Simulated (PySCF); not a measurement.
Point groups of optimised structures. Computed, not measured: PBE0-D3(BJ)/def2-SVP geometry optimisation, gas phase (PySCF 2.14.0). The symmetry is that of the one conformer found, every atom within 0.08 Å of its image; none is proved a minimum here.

`[cH:1]1[cH:2][c:3]([CH:4]2[CH2:5][CH2:6]2)[cH:7][cH:8][n:9]1` with C2–C3–C4–C5 -36°: symmetry, top, dipole?

Cs; near-prolate asymmetric top; symmetry number 1; 2 operations, which sort the 18 atoms into 15 sets; dipole 2.97 D, in the ab plane, which is the mirror; A, B, C = 4430, 1107, 951.4 MHz.

What symmetry has `[CH2:1]=[C:2]([CH3:3])/[CH:4]=[CH:5]/[C:6]1=[CH:7][C:8]1=[CH2:9]` with C1–C2–C4–C5 180°, C4–C5–C6–C7 180°, H–C3–C2–C1 0° (nearest H)?

Cs; near-prolate asymmetric top; symmetry number 1; 2 operations, which sort the 19 atoms into 18 sets; dipole 2.66 D, in the ab plane, which is the mirror; heavy atoms equivalent by symmetry: none.

What symmetry has `F[Si](I)(F)F` (iodotrifluorosilane)?

C3v; prolate symmetric top; symmetry number 3; 6 operations, which sort the 5 atoms into 3 sets; dipole 1.26 D, along the axis; A, B, C = 3990, 1101, 1101 MHz.

`[H]/[N:9]=[CH:8]/[c:7]1[c:2]([CH3:1])[cH:3][cH:4][cH:5][cH:6]1` with C6–C7–C8–N9 0°, H–C1–C2–C3 0° (nearest H): symmetry, top, dipole?

Cs; asymmetric top; symmetry number 1; 2 operations, which sort the 18 atoms into 17 sets; dipole 2.03 D, in the ab plane, which is the mirror; A, B, C = 2496, 1563, 966.8 MHz; heavy atoms equivalent by symmetry: none.

Point group, rotor type and polarity of `[F][GeH2][F]` (GeF2H2)?

C2v; asymmetric top; symmetry number 2; 4 operations, which sort the 5 atoms into 3 sets; dipole 2.59 D, along b, the twofold axis; A, B, C = 14870, 6763, 4968 MHz.

What symmetry has `[N:1]#[C:2][c:3]1[cH:4][cH:5][cH:6][c:7]2[n:8][n:9][se:10][c:11]12`?

Cs; asymmetric top; symmetry number 1; 2 operations, which sort the 14 atoms into 14 sets; dipole 3.63 D, in the ab plane, which is the mirror; heavy atoms equivalent by symmetry: none.

`CC1(C)CC1`: symmetry, top, dipole?

C2v; asymmetric top; symmetry number 2; 4 operations, which sort the 15 atoms into 6 sets; dipole 0.16 D, along a, the twofold axis; A, B, C = 6179, 5210, 3819 MHz.

What symmetry has `[CH3:1][S:2][GaH2:3]` with C1–S2–Ga3–H 180° and 1°, H–C1–S2–Ga3 -2° (nearest H)?

Cs; near-prolate asymmetric top; symmetry number 1; 2 operations, which sort the 8 atoms into 7 sets; dipole 1.47 D, in the ab plane, which is the mirror; A, B, C = 15088, 2814, 2408 MHz; heavy atoms equivalent by symmetry: none.

Cost: 8 timed runs behind this (PBE0-D3(BJ)/def2-SVP geometry optimisation; inputs of 5 to 19 atoms) took 9.4 s to 1.8 min of wall time each (median 39 s), on one thread of various Arm Neoverse and Intel Xeon processors (where recorded). Some hosts were shared with other jobs, which can slow a run.
